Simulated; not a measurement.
C5H13O3Si, charge -1, singlet, geometry from GFN2-xTB (a state made from the parent by changing its charge) (a gas-phase anion, which may not be bound at this level). Base run: SVWN5/STO-3G.

Geometry (Å):
```xyz
22

C      2.9224     0.7740     1.6157
C      1.7502     0.9484     0.6502
O      1.0371    -0.2257     0.5370
Si     0.1078    -0.4782    -0.8653
C     -0.2117    -2.3540    -0.6538
O      0.6819     0.0542    -2.1851
O     -1.3718     0.2640    -0.5049
C     -1.9908     0.1402     0.7220
C     -2.9546     1.3061     0.9484
H      3.4811     1.7044     1.7095
H      2.5567     0.4765     2.5970
H      3.5834    -0.0056     1.2448
H      2.1224     1.2582    -0.3358
H      1.0936     1.7593     1.0173
H      0.6117    -2.9364    -1.0563
H     -0.3580    -2.6547     0.3807
H     -1.1045    -2.6268    -1.2122
H     -2.5575    -0.8083     0.7714
H     -1.2488     0.1206     1.5356
H     -3.6994     1.3264     0.1558
H     -3.4560     1.2087     1.9115
H     -2.4049     2.2443     0.9229
```
Charge -1, spin multiplicity 1.
All else is at the program's defaults.
Base energy -699.86989 Eh.

The base run was repeated with changes; each row names its change, and settings that it needs were set with it.

| change | ΔE vs base (kcal/mol) | <S^2> |
|---|---|---|
| base | 0.000 | 0.000 |
| charge = -1; multiplicity = 3 | [?] | [?] |
| charge = -2; multiplicity = 2 | 354.2 | 0.750 |
| charge = 0; multiplicity = 2 | -45.70 | 0.752 |
| reference = unrestricted | 0.000 | 0.000 |
| charge = -1; multiplicity = 5; reference = restricted open-shell | 362.2 | 6.000 |
| charge = -2; multiplicity = 2; reference = restricted open-shell | 354.3 | 0.750 |
| charge = 0; multiplicity = 4 | [?] | [?] |
| charge = -1; multiplicity = 5 | 361.7 | 6.003 |
| charge = 1; multiplicity = 1 | [?] | 0.000 |

Problem. What belongs in the gaps?

Solution. 
- charge = -1; multiplicity = 3, ΔE vs base (kcal/mol): 160.5
- charge = -1; multiplicity = 3, <S^2>: 2.002
- charge = 0; multiplicity = 4, ΔE vs base (kcal/mol): 135.3
- charge = 0; multiplicity = 4, <S^2>: 3.753
- charge = 1; multiplicity = 1, ΔE vs base (kcal/mol): 105.0

All states are at the same geometry, so the differences are vertical. Another spin state of an ion may lie lower. Anions depend strongly on diffuse functions, and one that lies above the neutral species isn't bound at this level. A row whose <S^2> is well above S(S+1) is a mixture of spin states.
